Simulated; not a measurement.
Reactions of CH$_{6}$B$_{2}$FGa, SMILES `C[B]([GaH2])BF`.

Program: an electronic-structure code. Geometries: PBE0-D4/def2-TZVP. ΔE: electronic, gas phase. CCSD(T)/CBS is the MP2 limit (def2-TZVPP, def2-QZVPP) plus CCSD(T) − MP2 in def2-TZVPP, frozen cores. This one scheme is used for every species, atoms too. For atomizations the MP2-based limit and the directly extrapolated one differ by several kJ/mol either way, and by 10 to 25 for some Ge, Se and Sn compounds, so smaller differences from it don't rank the levels. Functionals use def2-TZVPP. Open shells (•) are unrestricted, without spin–orbit coupling. Spin–orbit coupling would lower the free atoms: a little for B, C, F; clearly for Ga. Elements past krypton have def2 core potentials. For Ga, Ge, Te outer-core shells are correlated without core-valence functions, so the limit isn't a true one: a few kJ/mol of doubt a bond, and 10 to 20 or more in all where bonds break to atoms. Scalar relativity is left out up to krypton. One conformer a species, not always the lowest. Close contacts that the SMILES don't draw, and that count in the energies: Ga···F 2.18 Å in `FCB[O][GaH2]`; Ga···O 2.19 Å in `COB[O][GaH2]`.

```tsv
reaction	CCSD(T)/CBS(def2) (kcal/mol)
`C[B]([GaH2])BF` + H₂Te → `C[B]([GaH2])[TeH]` + `BF`	-24.6
`C[B]([GaH2])BF` + `OBCF` → `FCB[O][GaH2]` + `CBBF`	?
`C[B]([GaH2])BF` + NH₃ → `C[B](N)[GaH2]` + `BF`	-34.8
`C[B]([GaH2])BF` + H₂ → `C[BH][GaH2]` + `BF`	-7.3
`C[B]([GaH2])BF` + `COBO` → `COB[O][GaH2]` + `CBBF`	-21.3
`C[B]([GaH2])BF` + H₂S → `FBS` + `C[BH][GaH2]`	-22.1
`C[B]([GaH2])BF` + `[NH2][GeH2][OH]` → `[NH2][GeH2][O]BF` + `C[BH][GaH2]`	?
`C[B]([GaH2])BF` + SiH₄ → `C[B]([SiH3])[GaH2]` + `BF`	?
`C[B]([GaH2])BF` + `B1CN1` → `[GaH2][N]1BC1` + `CBBF`	-17.4
`C[B]([GaH2])BF` → 2 B• + C• + F• + Ga• + 6 H•	896.7
```

Question: Fill in the missing values. (Best estimate.)

Answer: The calculation gave: `C[B]([GaH2])BF` + `OBCF` → `FCB[O][GaH2]` + `CBBF`: -28.5 kcal/mol; `C[B]([GaH2])BF` + `[NH2][GeH2][OH]` → `[NH2][GeH2][O]BF` + `C[BH][GaH2]`: -42.6 kcal/mol; `C[B]([GaH2])BF` + SiH₄ → `C[B]([SiH3])[GaH2]` + `BF`: -0.3 kcal/mol.

Largest T1 diagnostic: 0.014, for `FCB[O][GaH2]`.

Wall-clock times of runs on species here (2 to 12 atoms): PBE0-D4/def2-TZVPP single point (21 runs), 0.05 to 5.5 s each; PBE0-D4/def2-TZVP relaxation (21 runs), 0.15 s to 2.8 min each; MP2/def2-QZVPP single point (12 runs), 12 to 43 s each; PBE0-D4/def2-TZVP vibrational analysis (21 runs), 0.15 s to 5.3 min each. They ran on 2 to 4 threads of various AMD EPYC, Arm Neoverse and Intel Xeon processors (where recorded). Some hosts were shared with other jobs. The program was a development build.
